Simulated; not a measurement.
All-electron atom: the protactinium ion Pa3+ in [Xe] 4f14 5d9 5f3 6s2 6p6 (not the ground configuration). Method: scalar-relativistic Kohn-Sham, r2SCAN, spin-polarised, spherical densities, finite nucleus; open shells are filled with parallel spins first (spin-orbit coupling, left out, can overturn this in heavy ions); meta-GGA in the generalised Kohn-Sham scheme; Fermi nuclear charge, rms radius 5.6995 fm; computed with a radial shooting solver on a logarithmic mesh with Libxc functionals.

Unscreened Slater integrals over Kohn-Sham orbitals (cm^-1). They are taken over the spin-up orbitals.

integral    value
F0(5f,5f)  141340
F2(5f,5f)   70096
F4(5f,5f)   45504
F6(5f,5f)   33283
F0(5f,6p)  120570
F2(5f,6p)   56410
G2(5f,6p)   40446
G4(5f,6p)   29542
F0(5f,6s)  135390
G3(5f,6s)   45535
F0(5f,5d)  168210
F2(5f,5d)   77571
F4(5f,5d)   49211
G1(5f,5d)   90012
G3(5f,5d)   55372
G5(5f,5d)   39414
F0(6p,6p)  110060
F2(6p,6p)   60472
F0(6p,6s)  119120
G1(6p,6s)   75334
F0(6p,5d)  133620
F2(6p,5d)   45441
G1(6p,5d)   13750
G3(6p,5d)   13116
F0(6s,6s)  132180
F0(6s,5d)  155370
G2(6s,5d)   27103
F0(5d,5d)  218660
F2(5d,5d)  116070
F4(5d,5d)   79030

Derived for the open shells (J is the average intra-shell exchange parameter used in DFT+U). 5d: Racah B = F2/49 - 5 F4/441 = 1473 cm^-1, C = 35 F4/441 = 6272 cm^-1, C/B = 4.26, F4/F2 = 0.681, J = (F2 + F4)/14 = 13940 cm^-1. 5f: F4/F2 = 0.649, F6/F2 = 0.475, J = (286 F2 + 195 F4 + 250 F6)/6435 = 5787 cm^-1.

Timing: the calculation behind this needed 0.33 s of wall time on one thread (processor not recorded).
